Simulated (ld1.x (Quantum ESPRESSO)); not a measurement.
# Logarithmic derivatives: mendelevium (Md), ultrasoft

mendelevium, ultrasoft, made with ld1.x (Quantum ESPRESSO) 7.5 (PBEsol, fully relativistic). Core [Xe] 4f14 5d10, reference 5f13 6s2 6p6 6d0 7s1 7p1. Waves: 6s (bound): rcut 1.65, rcutus 1.75 bohr; 7s (bound): rcut 1.65, rcutus 1.75 bohr; 6p (bound): rcut 2.65, rcutus 2.90 bohr; 7p (bound): rcut 2.65, rcutus 2.90 bohr; 6d (bound, empty): rcut 2.15, rcutus 2.30 bohr; 6d channel at 1.7 Ry: rcut 2.15, rcutus 2.30 bohr; 5f (bound): rcut 0.90, rcutus 0.95 bohr; 5f channel at 0.05 Ry: rcut 0.90, rcutus 0.95 bohr. Local part: all-electron potential smoothed inside 0.85 bohr (lloc = -1). Core correction: Bessel-smoothed model core, default radius (core density twice the valence density). Augmentation charge: PSQ, radius 0.90 bohr.

Open shells are filled in proportion to 2j + 1 (rel_dist='average').

The phase is arctan(r·u′/u) with u = r·R(r), unwrapped; energies in Ry, scanned from -7 to 5 Ry. A pole is an energy at which the radial function vanishes at the test radius. The pseudo phase is shifted by a multiple of π to meet the all-electron one at the reference energy, and phase errors are pseudo minus all-electron; the curves can meet again beyond the range given. Levels narrower than the energy grid can be missing from the lists of poles.

| channel | radius (bohr) | reference energy (Ry) | poles, all-electron | poles, pseudo | unbroken range about the reference energy with phases within 0.05 rad | phase error 1 Ry above the reference energy (rad) |
| --- | --- | --- | --- | --- | --- | --- |
| s | 3.17 | -0.39 | -4.67, 1.27 | -4.67, 1.27 | below 3.4 | -0.000 |
| p1/2 | 3.17 | -0.16 | -2.87, 2.24 | -2.87, 1.91 | below 2.1 | -0.020 |
| p3/2 | 3.17 | -0.11 | -1.64, 3.24 | -1.65, 2.02 | -1.8 to 0.4 | -0.381 |
| d3/2 | 3.17 | -0.14 | 0.52 | 0.52 | the whole range | -0.000 |
| d5/2 | 3.17 | -0.11 | 0.67 | 0.67 | the whole range | -0.000 |
| f5/2 | 3.17 | -0.62 | -0.59, 3.25 | -0.59, 3.25 | the whole range | +0.000 |
| f7/2 | 3.17 | -0.46 | -0.43, 3.31 | -0.43, 3.31 | the whole range | -0.000 |

Note: ghost states, extra bound levels that the all-electron valence spectrum of the same l lacks: p1/2 at -247.4 eV, d5/2 at -163.0 eV, d3/2 at -135.7 eV (s, p3/2 not tested). A true bound ghost makes a file unfit for plane-wave use. Its overlap operator is not positive definite in a basis up to 400 Ry (lowest eigenvalue s -0.18, p3/2 -1.14), so the file is unfit for use: the generalised eigenproblem breaks down once the basis is large enough, and its test numbers describe a broken file.

Phases in the d3/2 channel:

```
E (Ry)  all-electron  pseudo
 -7.00         1.450   1.450
 -6.74         1.448   1.448
 -6.48         1.445   1.445
 -6.22         1.443   1.443
 -5.96         1.440   1.440
 -5.70         1.437   1.437
 -5.44         1.433   1.433
 -5.18         1.430   1.430
 -4.92         1.426   1.426
 -4.66         1.422   1.422
 -4.40         1.417   1.417
 -4.14         1.412   1.412
 -3.88         1.407   1.407
 -3.62         1.400   1.400
 -3.36         1.393   1.393
 -3.10         1.385   1.385
 -2.84         1.376   1.376
 -2.58         1.365   1.365
 -2.32         1.353   1.353
 -2.06         1.337   1.337
 -1.80         1.317   1.317
 -1.54         1.290   1.290
 -1.28         1.253   1.253
 -1.02         1.196   1.196
 -0.76         1.092   1.092
 -0.50         0.844   0.844
 -0.24        -0.052  -0.052
  0.02        -1.139  -1.139
  0.28        -1.450  -1.450
  0.54        -1.578  -1.578
  0.80        -1.657  -1.657
  1.06        -1.721  -1.721
  1.32        -1.785  -1.785
  1.58        -1.862  -1.862
  1.84        -1.974  -1.974
  2.10        -2.168  -2.168
  2.36        -2.586  -2.587
  2.62        -3.390  -3.392
  2.88        -4.016  -4.018
  3.14        -4.295  -4.297
  3.40        -4.434  -4.435
  3.66        -4.515  -4.517
  3.92        -4.570  -4.571
  4.18        -4.609  -4.611
  4.44        -4.640  -4.642
  4.70        -4.664  -4.667
  4.96        -4.686  -4.688
```

The calculation behind this took 4.1 s of wall time on one thread (processor not recorded).
